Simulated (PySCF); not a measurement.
CH₂Cl, charge +1, singlet, geometry from GFN2-xTB (a state made from the parent by changing its charge), atoms displaced at random by about 0.03 Å a coordinate.

Here is a job for PySCF.
```python
from pyscf import gto, scf, dft

mol = gto.Mole()
mol.atom = '''
    C    -1.01493143    0.03750384   -0.04105142
    Cl    0.50891634   -0.01393976    0.04430192
    H    -1.58241402    0.94302245   -0.08245302
    H    -1.62443315   -0.88038198   -0.08284492
'''
mol.basis = '6-31g'
mol.charge = 1
mol.verbose = 4
mol.build()

mf = dft.RKS(mol)
mf.xc = 'tpss'
mf.kernel()
g = mf.nuc_grad_method()
grad = g.kernel()
```

Task: Give the number of basis functions at the level TPSS/6-31G, gradient (PySCF).

Result: 26

Task: What HOMO energy does TPSS/6-31G, gradient give?

Result: -15.59 eV

Task: Give the total energy at the level TPSS/6-31G, gradient.

Result: -499.0774 Eh

Task: What is the computed nuclear repulsion energy (TPSS/6-31G, gradient)?

Result: 49.2906 Eh

Task: What is the computed HOMO-LUMO gap (TPSS/6-31G, gradient)?

Result: 3.40 eV

Task: Give the Mulliken (on the basis functions themselves) charges in atom order at the level TPSS/6-31G, gradient.

Result: C1 -0.33, Cl2 0.65, H3 0.34, H4 0.34
